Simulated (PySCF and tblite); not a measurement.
Values are calculated unless marked as measured or tabulated.
Conformers and averaged properties: C₆H₈OSi, numbered as in [OH:1][c:2]1[cH:3][cH:4][cH:5][cH:6][c:7]1[SiH3:8]

The ensemble was built from 60 distance-geometry starts (ETKDG, MMFF94s, GFN2-xTB) and rests on GFN2-xTB geometries. Weights use PBE0-D3(BJ)/def2-SVP (IEF-PCM, tetrahydrofuran) energies plus GFN2-xTB zero-point and thermal terms (modes under about 100 cm⁻¹ blended into free rotors). Symmetry numbers and mirror images are counted. Conformers within 2.5 kcal/mol (GFN2-xTB free energy) were kept, 4 at most. GIAO shieldings: wB97X-D/pcSseg-1 (IEF-PCM, tetrahydrofuran). Shifts are against TMS (¹H), TMS (¹³C), TMS (²⁹Si) at the same level. Programs: PySCF with density fitting and tblite.

Torsions listed: H1–O1–C2–C3.

```
conformer  shape  symmetry  E(GFN2) kcal/mol  E(DFT) kcal/mol  G(298.15 K) kcal/mol  weight %  dipole D
        1     0°        Cs              0.00             0.00                  0.00      98.9      2.63
        2   180°        Cs              0.98             2.59                  2.65       1.1      1.10
```

Weights (%) against temperature:

```csv
T (K),1,2,S(mix) cal/mol/K
250,99.5,0.5,0.06
298.15,98.9,1.1,0.12
350,97.9,2.1,0.20
```

Averaged shifts at 298.15 K. ¹H: 7.93 (H6, 1H), 7.81 (H4, 1H), 7.29 (H5, 1H), 7.13 (H3, 1H), 4.41 (H8, 3H) ppm. ¹³C: 170.5 (C2), 145.1 (C6), 141.0 (C4), 126.6 (C5), 121.5 (C7), 118.7 (C3) ppm. ²⁹Si: -74.3 (Si8) ppm.

Coordinates of conformer 1 (Å):

```xyz
16

O     1.173    1.844   -0.055
C     0.144    0.951   -0.015
C    -1.183    1.352    0.021
C    -2.184    0.398    0.061
C    -1.860   -0.948    0.065
C    -0.531   -1.335    0.029
C     0.493   -0.401   -0.011
Si    2.328   -0.819   -0.062
H     0.831    2.746   -0.054
H    -1.430    2.407    0.017
H    -3.218    0.709    0.088
H    -2.642   -1.692    0.096
H    -0.279   -2.385    0.033
H     2.990   -0.257    1.116
H     2.444   -2.281   -0.052
H     2.918   -0.280   -1.288
```

Coordinates of conformer 2 (Å):

```xyz
16

O     0.154    2.109    0.887
C    -0.319    0.908    0.455
C    -1.682    0.677    0.616
C    -2.236   -0.517    0.201
C    -1.434   -1.489   -0.376
C    -0.082   -1.254   -0.531
C     0.509   -0.059   -0.124
Si    2.359    0.223   -0.355
H     1.102    2.173    0.730
H    -2.283    1.449    1.069
H    -3.294   -0.690    0.327
H    -1.862   -2.425   -0.702
H     0.541   -2.014   -0.980
H     2.942   -0.957   -0.985
H     2.583    1.410   -1.194
H     2.993    0.466    0.950
```

H on N, O and S are left out: they exchange, and hydrogen bonds move them by several ppm. Unscaled ²⁹Si shifts at such levels can be off by tens of ppm; differences between conformers or isomers are more reliable. Shifts are unscaled: against experiment ¹³C can be off by 15 ppm or more and ¹H by 0.8 ppm.

Search and properties took 2.3 min on 1 thread of Intel Xeon Platinum 8488C, on a host shared with other jobs (rough), launched as `OMP_NUM_THREADS=1 python ens_run.py task.json out`.
